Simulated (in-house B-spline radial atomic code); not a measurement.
Whole-atom quantities along the 58-electron series, configuration [Kr] 4d10 4f12. Computed with an all-electron radial atomic-structure program (B-spline basis): non-relativistic Hartree-Fock, average of the configuration, point nuclei.

For ions that NIST doesn't list, the configuration is carried over from the isoelectronic series.

This level leaves out relativity, spin-orbit splitting included, which matters for heavy ions.

```csv
ion,Z,E/Z² (Eh),Σ<r²> (bohr²),n(0)/Z³ (bohr⁻³),Lamb diamagnetic shielding (ppm),repulsion over attraction
Sg48+,106,-3.0774,2.9576,0.72407,12991.1,0.10856
Bh49+,107,?,?,?,?,?
Hs50+,108,-3.0914,2.8039,0.72448,13271,0.10688
Mt51+,109,-3.0982,2.7316,0.72468,13410.9,0.10605
Ds52+,110,-3.1049,2.6621,0.72487,13550.9,0.10524
Rg53+,111,-3.1114,2.5953,0.72507,13690.8,0.10444
Cn54+,112,-3.1179,2.5311,0.72526,13830.7,0.10365
Fl56+,114,-3.1306,2.4096,0.72563,14110.6,0.1021
Mc57+,115,?,?,?,?,?
Lv58+,116,?,?,?,?,?
Ts59+,117,-3.1489,2.2435,0.72617,14530.3,0.099852
Og60+,118,-3.1549,2.1921,0.72634,14670.2,0.099123
```

Question: Fill in the row of Bh49+.

Answer: E/Z² (Eh): -3.0845; Σ<r²> (bohr²): 2.8792; n(0)/Z³ (bohr⁻³): 0.72427; Lamb diamagnetic shielding (ppm): 13131; repulsion over attraction: 0.10772.

Question: Fill in the row of Mc57+.

Answer: E/Z² (Eh): -3.1368; Σ<r²> (bohr²): 2.3522; n(0)/Z³ (bohr⁻³): 0.72581; Lamb diamagnetic shielding (ppm): 14250.5; repulsion over attraction: 0.10134.

Question: Fill in the row of Lv58+.

Answer: E/Z² (Eh): -3.1429; Σ<r²> (bohr²): 2.2969; n(0)/Z³ (bohr⁻³): 0.72599; Lamb diamagnetic shielding (ppm): 14390.4; repulsion over attraction: 0.10059.

Question: With what power of Z does the column «Σ<r²> (bohr²)» change over this range?

Answer: A fit of the logarithm of its size against log Z from Z = 106 to 118 has slope -2.79. Unscreened non-relativistic hydrogenic orbitals would give -2.

Timing: 12 timed runs behind this took 0.05 to 0.09 s of wall time each (median 0.08 s), on one thread (processor not recorded).
